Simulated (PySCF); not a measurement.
Parent: `[S:1]=[CH:2][c:3]1[cH:4][cH:5][cH:6][o:7]1` with S1–C2–C3–C4 0°, C5H4OS.

Theory: PBE0-D3(BJ)/def2-SVP geometry optimisation, gas phase (PySCF 2.14.0). One conformer each, not checked by frequencies here.

```csv
coordinate of the parent,value
S1=C2,1.630 Å
C2–C3,1.429 Å
C3–C4,1.381 Å
C4–C5,1.414 Å
C5–C6,1.373 Å
C6–O7,1.335 Å
C3–O7,1.364 Å
S1–C2–C3,125.8°
C2–C3–C4,133.5°
C2–C3–O7,117.4°
C4–C3–O7,109.1°
C3–C4–C5,106.5°
C4–C5–C6,105.7°
C5–C6–O7,110.9°
C3–O7–C6,107.7°
```

Question: How does the shared frame change in `[OH:1][c:2]1[cH:3][cH:4][c:5]([CH:6]=[S:7])[o:8]1` with H–O1–C2–C3 180°, C4–C5–C6–S7 0°, C5H4O2S? Atoms pair as S1 = S7, C2 = C6, C3 = C5, C4 = C4, C5 = C3, C6 = C2, O7 = O8 (parent first).

Answer: 
```tsv
parent	relative	value in the relative	change
S1=C2	S7=C6	1.636 Å	+0.006
C2–C3	C6–C5	1.418 Å	-0.011
C3–C4	C5–C4	1.382 Å	+0.001
C4–C5	C4–C3	1.411 Å	-0.003
C5–C6	C3–C2	1.379 Å	+0.006
C6–O7	C2–O8	1.327 Å	-0.008
C3–O7	C5–O8	1.387 Å	+0.023
S1–C2–C3	S7–C6–C5	125.9°	+0.1
C2–C3–C4	C6–C5–C4	134.2°	+0.7
C2–C3–O7	C6–C5–O8	117.8°	+0.4
C4–C3–O7	C4–C5–O8	108.0°	-1.1
C3–C4–C5	C5–C4–C3	107.8°	+1.3
C4–C5–C6	C4–C3–C2	104.9°	-0.8
C5–C6–O7	C3–C2–O8	111.9°	+1.0
C3–O7–C6	C5–O8–C2	107.4°	-0.3
```

Of the parent's bonds, C3–O7 changes most (+0.023 Å). Bonds of the relative outside the shared frame: O1–C2 1.319 Å. Point group Cs → Cs.

Question: How does the shared frame change in `[CH3:1][c:2]1[cH:3][cH:4][c:5]([CH:6]=[S:7])[o:8]1` with C4–C5–C6–S7 0°, C6H6OS? Atoms pair as S1 = S7, C2 = C6, C3 = C5, C4 = C4, C5 = C3, C6 = C2, O7 = O8 (parent first).

Answer: 
```
  parent  relative  value in the relative  change
   S1=C2     S7=C6                1.633 Å  +0.003
   C2–C3     C6–C5                1.425 Å  -0.004
   C3–C4     C5–C4                1.381 Å   0.000
   C4–C5     C4–C3                1.412 Å  -0.002
   C5–C6     C3–C2                1.378 Å  +0.005
   C6–O7     C2–O8                1.340 Å  +0.005
   C3–O7     C5–O8                1.367 Å  +0.003
S1–C2–C3  S7–C6–C5                 126.0°    +0.2
C2–C3–C4  C6–C5–C4                 133.5°     0.0
C2–C3–O7  C6–C5–O8                 117.6°    +0.2
C4–C3–O7  C4–C5–O8                 108.9°    -0.2
C3–C4–C5  C5–C4–C3                 106.5°     0.0
C4–C5–C6  C4–C3–C2                 106.4°    +0.7
C5–C6–O7  C3–C2–O8                 109.9°    -1.0
C3–O7–C6  C5–O8–C2                 108.3°    +0.6
```

Of the parent's bonds, C2–C3, C5–C6 and C6–O7 change most and about equally (-0.004 to +0.005 Å). Bonds of the relative outside the shared frame: C1–C2 1.479 Å. Point group Cs → Cs.

Run times: 3 timed runs behind this (PBE0-D3(BJ)/def2-SVP geometry optimisation; inputs of 11 to 14 atoms) took 44 to 54 s of wall time each, on one thread of Arm Neoverse V1. The hosts were shared, so the times are rough.
